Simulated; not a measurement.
Xe, configuration [Kr] 4d9.5 5s2 5p6 4f0.5 (fractional occupations, a model configuration). Method: Dirac Kohn-Sham, PBE, spin-unpolarised, spherical densities, point nucleus; open shells fill j = l - 1/2 first; computed with a radial shooting solver on a logarithmic mesh with Libxc functionals.

Normalised radial functions P(r) = r R(r) (large component), r in bohr:

| r | 4d5/2 | 5p1/2 |
|---|---|---|
| 0.003279 | 0.0001 | 0.0058 |
| 0.005604 | 0.0004 | 0.0128 |
| 0.009656 | 0.0018 | 0.0285 |
| 0.0165 | 0.0077 | 0.0607 |
| 0.02843 | 0.0315 | 0.1157 |
| 0.04899 | 0.1126 | 0.1677 |
| 0.08372 | 0.3146 | 0.1154 |
| 0.1442 | 0.6020 | -0.1263 |
| 0.2465 | 0.5068 | -0.2277 |
| 0.4248 | -0.4388 | 0.2153 |
| 0.726 | -1.1797 | 0.2748 |
| 1.251 | -0.6909 | -0.5251 |
| 2.155 | -0.1214 | -0.7294 |
| 3.683 | -0.0046 | -0.2674 |
| 6.346 | 0.0000 | -0.0256 |
| 10.85 | 0.0000 | -0.0003 |
| 18.69 | 0.0000 | 0.0000 |
| 31.94 | 0.0000 | 0.0000 |
| 55.02 | 0.0000 | 0.0000 |

4d5/2: eigenvalue -66.202 eV, 1 radial node at r = 0.345 bohr, <r> = 0.873 bohr, 90 % of the charge inside 1.32 bohr. 5p1/2: eigenvalue -13.544 eV, 3 radial nodes at r = 0.113, 0.343, 0.895 bohr, <r> = 2.13 bohr, 90 % of the charge inside 3.16 bohr.

Empty levels of this run are not shown, since the potential may be unsettled where no density lies.

Timing: the calculation behind this took 0.54 s on one thread (processor not recorded).
